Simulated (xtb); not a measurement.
xtb input (GFN2-xTB):

```bash
xtb mol.xyz --gfn 2 --ohess tight --chrg -1 --uhf 1
```
mol.xyz:
```
6

B     -0.69855355    -0.00905040    -0.04249713
N      0.67437872     0.00057277    -0.01790723
H     -1.30515354    -0.96648176    -0.02798307
H     -1.21874468     1.07668565     0.02605540
H      1.25921891     0.77564312     0.02731856
H      1.18765182    -0.88194116    -0.03763853
```

Output:

```
-----------------------------------------------------------
     |                   =====================                   |
     |                           x T B                           |
     |                   =====================                   |
     |                         S. Grimme                         |
     |          Mulliken Center for Theoretical Chemistry        |
     |                    University of Bonn                     |
      -----------------------------------------------------------

   xtb is free software: you can redistribute it and/or modify it under
   the terms of the GNU Lesser General Public License as published by
   the Free Software Foundation, either version 3 of the License, or
   (at your option) any later version.

   xtb is distributed in the hope that it will be useful,
   but WITHOUT ANY WARRANTY; without even the implied warranty of
   MERCHANTABILITY or FITNESS FOR A PARTICULAR PURPOSE.  See the
   GNU Lesser General Public License for more details.

   Cite this work as:
   * C. Bannwarth, E. Caldeweyher, S. Ehlert, A. Hansen, P. Pracht,
     J. Seibert, S. Spicher, S. Grimme, WIREs Comput. Mol. Sci., 2020, 11,
     e01493. DOI: 10.1002/wcms.1493

   for GFN2-xTB:
   * C. Bannwarth, S. Ehlert and S. Grimme., J. Chem. Theory Comput., 2019,
     15, 1652-1671. DOI: 10.1021/acs.jctc.8b01176
   for GFN1-xTB:
   * S. Grimme, C. Bannwarth, P. Shushkov, J. Chem. Theory Comput., 2017,
     13, 1989-2009. DOI: 10.1021/acs.jctc.7b00118
   for GFN0-xTB:
   * P. Pracht, E. Caldeweyher, S. Ehlert, S. Grimme, ChemRxiv, 2019, preprint.
     DOI: 10.26434/chemrxiv.8326202.v1
   for GFN-FF:
   * S. Spicher and S. Grimme, Angew. Chem. Int. Ed., 2020, 59, 15665-15673.
     DOI: 10.1002/anie.202004239

   for ALPB and GBSA implicit solvation:
   * S. Ehlert, M. Stahn, S. Spicher, S. Grimme, J. Chem. Theory Comput.,
     2021, 17, 4250-4261. DOI: 10.1021/acs.jctc.1c00471

   for ddCOSMO and CPCM-X implicit solvation:
   * M. Stahn, S. Ehlert, S. Grimme, J. Phys. Chem. A,
     2023, XX, XXXX-XXXX. DOI: 10.1021/acs.jpca.3c04382

   for DFT-D4:
   * E. Caldeweyher, C. Bannwarth and S. Grimme, J. Chem. Phys., 2017,
     147, 034112. DOI: 10.1063/1.4993215
   * E. Caldeweyher, S. Ehlert, A. Hansen, H. Neugebauer, S. Spicher,
     C. Bannwarth and S. Grimme, J. Chem. Phys., 2019, 150, 154122.
     DOI: 10.1063/1.5090222
   * E. Caldeweyher, J.-M. Mewes, S. Ehlert and S. Grimme, Phys. Chem. Chem. Phys.
     2020, 22, 8499-8512. DOI: 10.1039/D0CP00502A

   for sTDA-xTB:
   * S. Grimme and C. Bannwarth, J. Chem. Phys., 2016, 145, 054103.
     DOI: 10.1063/1.4959605

   in the mass-spec context:
   * V. Asgeirsson, C. Bauer and S. Grimme, Chem. Sci., 2017, 8, 4879.
[...]

           -------------------------------------------------
          |                Geometry Summary                 |
           -------------------------------------------------

      molecular mass/u    :       28.8494943
   center of mass at/Å    :        0.1074716      -0.0000631      -0.2883448
  moments of inertia/u·Å² :        0.4447383E+01   0.2214892E+02   0.2467577E+02
rotational constants/cm⁻¹ :        0.3790461E+01   0.7611040E+00   0.6831655E+00

 * 2 selected distances

     #   Z          #   Z                                           value/Å
     2   7 N        5   1 H                                       1.0221795 (min)
     2   7 N        6   1 H                                       1.0230835 (max)

 * 1 distinct bonds (by element types)

   Z      Z             #   av. dist./Å        max./Å        min./Å
   1 H    7 N           2     1.0226315     1.0230835     1.0221795

           -------------------------------------------------
          |               Frequency Printout                |
           -------------------------------------------------
 projected vibrational frequencies (cm⁻¹)
eigval :       -0.00    -0.00    -0.00     0.00     0.00     0.00
eigval :     -170.61   734.37   774.64   796.74   910.70  1000.71
eigval :     1150.35  1608.05  1687.87  1869.97  3200.14  3242.06
 reduced masses (amu)
   1:  6.44   2:  8.99   3: 10.24   4:  9.28   5:  8.77   6:  7.48   7:  1.63   8:  9.48
   9:  1.21  10:  2.83  11:  5.71  12:  3.51  13:  1.96  14:  2.09  15:  2.04  16:  1.27
  17:  1.53  18:  2.09
 IR intensities (km·mol⁻¹)
   1:  2.13   2: 18.62   3: 27.81   4: 52.98   5: 41.09   6:  2.87   7: 29.12   8:146.24
   9: 14.30  10: 54.74  11:112.94  12: 67.08  13:327.92  14: 12.20  15:******  16:434.74
  17:194.50  18:191.04
 Raman intensities (Ä⁴*amu⁻¹)
   1:  0.00   2:  0.00   3:  0.00   4:  0.00   5:  0.00   6:  0.00   7:  0.00   8:  0.00
   9:  0.00  10:  0.00  11:  0.00  12:  0.00  13:  0.00  14:  0.00  15:  0.00  16:  0.00
  17:  0.00  18:  0.00
 output can be read by thermo (or use thermo option).
 writing <g98.out> molden fake output.
 recommended (thermochemical) frequency scaling factor: 1.0
           -------------------------------------------------
          |             Thermodynamic Functions             |
           -------------------------------------------------

cs  symmetry found (for desy threshold:  0.10E+00) used in thermo

          ...................................................
          :                      SETUP                      :
          :.................................................:
          :  # frequencies                          11      :
          :  # imaginary freq.                       1      :
          :  linear?                             false      :
          :  only rotor calc.                    false      :
          :  symmetry                               cs      :
Note: The following floating-point exceptions are signalling: IEEE_DENORMAL
normal termination of xtb
          :  rotational number                       1      :
          :  scaling factor                  1.0000000      :
          :  rotor cutoff                   50.0000000 cm⁻¹ :
          :  imag. cutoff                  -20.0000000 cm⁻¹ :
          :.................................................:

    mode    ω/cm⁻¹     T·S(HO)/kcal·mol⁻¹    T·S(FR)/kcal·mol⁻¹   T·S(vib)
   ------------------------------------------------------------------------
   ------------------------------------------------------------------------

   temp. (K)  partition function   enthalpy   heat capacity  entropy
                                   cal/mol     cal/K/mol   cal/K/mol   J/K/mol
 298.15  VIB   1.11                  238.705      3.325      1.000
         ROT  0.377E+04              888.752      2.981     19.344
         INT  0.416E+04             1127.457      6.306     20.343
         TR   0.150E+27             1481.254      4.968     35.996
         TOT                        2608.7109    11.2743    56.3398   235.7256

       T/K    H(0)-H(T)+PV         H(T)/Eh          T*S/Eh         G(T)/Eh
   ------------------------------------------------------------------------
    298.15    0.415725E-02    0.428305E-01    0.267688E-01    0.160617E-01
   ------------------------------------------------------------------------

         :::::::::::::::::::::::::::::::::::::::::::::::::::::
         ::                  THERMODYNAMIC                  ::
         :::::::::::::::::::::::::::::::::::::::::::::::::::::
         :: total free energy          -6.240195757757 Eh   ::
         ::.................................................::
         :: total energy               -6.256257429051 Eh   ::
         :: zero point energy           0.038673263618 Eh   ::
         :: G(RRHO) w/o ZPVE           -0.022611592325 Eh   ::
         :: G(RRHO) contrib.            0.016061671294 Eh   ::
         :::::::::::::::::::::::::::::::::::::::::::::::::::::
imag cut-off (cm-1) :    5.00
 found            1  significant imaginary frequency
 writing imag mode distorted coords to xtbhess.xyz
 for further optimization.

optimized geometry written to: xtbopt.xyz

           -------------------------------------------------
          | TOTAL ENERGY               -6.256257429051 Eh   |
          | TOTAL ENTHALPY             -6.213426920073 Eh   |
          | TOTAL FREE ENERGY          -6.240195757757 Eh   |
          | GRADIENT NORM               0.000263546838 Eh/α |
          | HOMO-LUMO GAP               6.699388922290 eV   |
           -------------------------------------------------

------------------------------------------------------------------------
------------------------------------------------------------------------
 total:
 SCF:
 ANC optimizer:
 analytical hessian:
```
